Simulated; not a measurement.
A CCSD(T) single point on C₇H₁₀ (`C=C1CCCC1=C`).

```yaml
crystal:
  periodic: [false, false, false]
  atoms:
    - {symbol: C, position_ang: [-0.459505, -2.133187, 0.379536]}
    - {symbol: C, position_ang: [-0.040535, -0.876703, 0.259485]}
    - {symbol: C, position_ang: [1.381526, -0.407525, 0.443783]}
    - {symbol: C, position_ang: [1.446657, 0.891130, -0.359087]}
    - {symbol: C, position_ang: [0.059551, 1.498259, -0.152554]}
    - {symbol: C, position_ang: [-0.857361, 0.300885, -0.109097]}
    - {symbol: C, position_ang: [-2.157841, 0.315299, -0.387027]}
    - {symbol: H, position_ang: [0.226985, -2.933287, 0.631344]}
    - {symbol: H, position_ang: [-1.497761, -2.406642, 0.229804]}
    - {symbol: H, position_ang: [2.115740, -1.154696, 0.138698]}
    - {symbol: H, position_ang: [1.556745, -0.192360, 1.505317]}
    - {symbol: H, position_ang: [2.256513, 1.551326, -0.044486]}
    - {symbol: H, position_ang: [1.594639, 0.662205, -1.418753]}
    - {symbol: H, position_ang: [-0.226286, 2.221603, -0.917725]}
    - {symbol: H, position_ang: [0.025167, 2.015499, 0.814476]}
    - {symbol: H, position_ang: [-2.762441, -0.583340, -0.341365]}
    - {symbol: H, position_ang: [-2.661785, 1.231532, -0.672329]}
basis:
  gaussian: {orbitals: def2-TZVPP}
correlation: {method: ccsd_t}
output: {orbitals: {seedname: orbitals}}
```

```sh
$ dft run in.yaml --threads 2 --pin off --events-out ev --progress --plain --max-ram 22528MiB --backend cuda --devices 0, --max-vram 18GiB
```

Log, shortened:

```
Functional definition: HF
2111 factors; integrals over basis functions are off by at most 9.4e-4 eV
mean field evaluation 1: about -7367.5816 eV, gradient 4.2e1 eV
mean field evaluation 2: about -7367.9450 eV, gradient 4.2e1 eV
mean field evaluation 4: about -7373.0782 eV, gradient 6.2e0 eV
mean field evaluation 8: about -7373.1890 eV, gradient 3.3e-1 eV
mean field -7373.18939460 eV, -270.9597125243 hartree, gradient 1.4e-6 eV, S^2 0.000000; 0 other end points of the search recorded, 0 dependent functions left out; unrestricted orbitals would lower it
7 core orbitals not correlated: weight in the atoms' cores, before any rotation towards them, 1.000 or more for the frozen orbitals, at most 0.000 for the correlated occupied ones
reference -7373.18939460 eV, -270.9597125243 hartree; 19, 19 occupied and 331, 331 virtual orbitals, 2111 factors
second order -31.27889529 eV of doubles, -0.00000000 eV of singles
cycle   1  -31.78502495 eV  change   -5.1e-1 eV  update   1.2e-1
cycle   2  -32.58083797 eV  change   -8.0e-1 eV  update   3.6e-2
cycle   3  -32.73409373 eV  change   -1.5e-1 eV  update   1.6e-2
cycle   4  -32.72866623 eV  change    5.4e-3 eV  update   4.5e-3
cycle   5  -32.73010537 eV  change   -1.4e-3 eV  update   1.8e-3
cycle   6  -32.73051847 eV  change   -4.1e-4 eV  update   5.0e-4
cycle   7  -32.73029018 eV  change    2.3e-4 eV  update   2.3e-4
cycle   8  -32.73027647 eV  change    1.4e-5 eV  update   9.0e-5
cycle   9  -32.73029011 eV  change   -1.4e-5 eV  update   3.9e-5
perturbative correction -1.53314519 eV, -0.0563420464 hartree
Total energy: -7407.45282989 eV, -272.2188705467 hartree
```

It took 12 s on 2 threads of an AMD EPYC 7R13 on a shared host and a share of an NVIDIA H100 80 GB, with 0.84 GiB of host memory at the peak.

The correlation energy is -34.263 eV, 4.5 % of it from (T); the T1 diagnostic reads 0.0104.
